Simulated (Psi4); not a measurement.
CH3S (SMILES [CH2]S), doublet, geometry from GFN2-xTB.

The Psi4 input:
```
memory 2 GB

molecule {
0 2
  C     0.08133729    1.12203680   -0.12550724
  S    -0.07291609   -0.56203814    0.13309778
  H     0.80181200   -0.95782336   -0.79481219
  H    -0.53276719    1.73924269    0.49787221
  H     0.40958879    1.47897019   -1.07958105
}

set basis aug-cc-pvdz
set reference uhf

energy('scf')
print_variables()
```

Question: What is the computed total energy (HF/aug-cc-pVDZ run with Psi4)?

Answer: -437.1027 Eh

Question: What is the computed number of basis functions (HF/aug-cc-pVDZ)?

Answer: 77

Question: What is the computed dipole moment (HF/aug-cc-pVDZ)?

Answer: 1.16 D

Question: What <S^2> does HF/aug-cc-pVDZ give?

Answer: 0.768

Question: Estimate the nuclear repulsion energy that HF/aug-cc-pVDZ returns for this input.

Answer: 51.0672 Eh

These values belong to the state on which the SCF converged, which isn't shown to be the lowest.
